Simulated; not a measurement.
`C[O][In]([CH3])[O]C` + `[OH][AlH][CH2]F` → `C[O][In]([CH3])[F]` + `CO[CH2][AlH][OH]`  (redistribution)

Computed with an electronic-structure code on PBE0-D4/def2-TZVP structures; ΔE is electronic, products minus reactants. CCSD(T)/CBS is the MP2 limit (def2-TZVPP, def2-QZVPP) plus CCSD(T) − MP2 in def2-TZVPP, frozen cores. Functionals use def2-TZVPP. B3LYP here is the variant with VWN-RPA as its local correlation; programs differ in this. HSE06 is defined as in plane-wave codes. Elements past krypton have def2 core potentials. For In outer-core shells are correlated without core-valence functions, which leaves a few kJ/mol of doubt a bond. Each species was taken in one conformer, which may not be the lowest.

| level | ΔE (kJ/mol) | difference from CCSD(T)/CBS |
| --- | --- | --- |
| LDA (SPW92) | -69.6 | -9.9 |
| revPBE-D4 | -64.5 | -4.8 |
| BLYP-D4 | -59.6 | 0.1 |
| PBE0-D4 | -63.0 | -3.3 |
| B3LYP-D4 | -59.3 | 0.4 |
| r2SCANh-D4 | -65.0 | -5.3 |
| r2SCAN0-D4 | -64.6 | -4.9 |
| HSE06-D4 | -62.7 | -3.0 |
| CAM-B3LYP-D4 | -60.5 | -0.8 |
| ωB97X-V | -62.0 | -2.3 |
| ωB97M-V | -62.5 | -2.8 |
| B2PLYP | -59.6 | 0.1 |
| PBE-QIDH | -63.1 | -3.4 |
| PBE | -63.1 | -3.4 |
| revPBE | -59.7 | 0.0 |
| BLYP | -57.6 | 2.1 |
| r2SCAN | -65.5 | -5.8 |
| PBE0 | -62.8 | -3.1 |
| B3LYP | -58.4 | 1.3 |
| r2SCANh | -65.2 | -5.5 |
| r2SCAN0 | -64.7 | -5.0 |
| HSE06 | -62.6 | -2.9 |
| BHLYP | -58.9 | 0.8 |
| CAM-B3LYP | -60.5 | -0.8 |
| LC-ωPBE | -64.6 | -4.9 |
| RPA@PBE/def2-TZVPP | -54.8 | 4.9 |
| HF/def2-SVP | -56.1 | 3.6 |
| MP2/def2-SVP | -68.4 | -8.7 |
| CCSD/def2-SVP | -63.5 | -3.8 |
| CCSD(T)/def2-SVP | -64.2 | -4.5 |
| HF/def2-TZVPP | -54.2 | 5.5 |
| MP2/def2-TZVPP | -61.9 | -2.2 |
| SCS-MP2/def2-TZVPP | -59.0 | 0.7 |
| CCSD/def2-TZVPP | -57.9 | 1.8 |
| CCSD(T)/def2-TZVPP | -58.9 | 0.8 |
| MP2/def2-QZVPP | -62.6 | -2.9 |
| SCS-MP2/def2-QZVPP | -59.8 | -0.1 |
| HF/CBS(def2) | -55.1 | 4.6 |
| MP2/CBS(def2) | -62.7 | -3.0 |
| CCSD/CBS(def2) | -58.7 | 1.0 |
| CCSD(T)/CBS | -59.7 | 0 |

Largest T1 diagnostic among the species: 0.016.

In def2-TZVPP, CCSD(T) changes the Hartree–Fock value by −4.7 kJ/mol (the triples alone add −1.0 kJ/mol) and MP2 changes it by −7.7 kJ/mol. Leaving LDA and LC-ωPBE aside and taking each functional with its dispersion term where it has one, the values, not all of them listed here, spread over 6.9 kJ/mol, from B97M-V to BHLYP-D4. LDA lies −6.5 kJ/mol from PBE without D4. At CCSD(T), def2-SVP lies −4.5 kJ/mol from the extrapolated value and def2-TZVPP +0.8 kJ/mol.

CCSD(T)/CBS has its own doubt, a few kJ/mol and more with outer-core shells, so smaller differences from it don't rank the levels.

Wall-clock times of runs on species here (8 to 15 atoms): revPBE-D4/def2-TZVPP single point (4 runs), 1.4 to 4.2 s each on 2 to 4 threads, plus one NVIDIA H100 GPU for one of the runs; CAM-B3LYP-D4/def2-TZVPP single point (4 runs), 2.5 to 10 s each on 2 to 4 threads, plus one NVIDIA H100 GPU for one of the runs; B97M-V/def2-TZVPP single point (4 runs), 4.6 to 11 s each on 2 to 4 threads, plus one NVIDIA H100 GPU for one of the runs; PBE0-D4/def2-TZVP vibrational analysis (4 runs), 99 s to 5.5 min each on 2 to 4 threads, plus one NVIDIA H100 GPU for one of the runs. They ran on various AMD EPYC, Arm Neoverse and Intel Xeon processors. The hosts and some GPUs were shared, so the times are rough. The program was a development build.
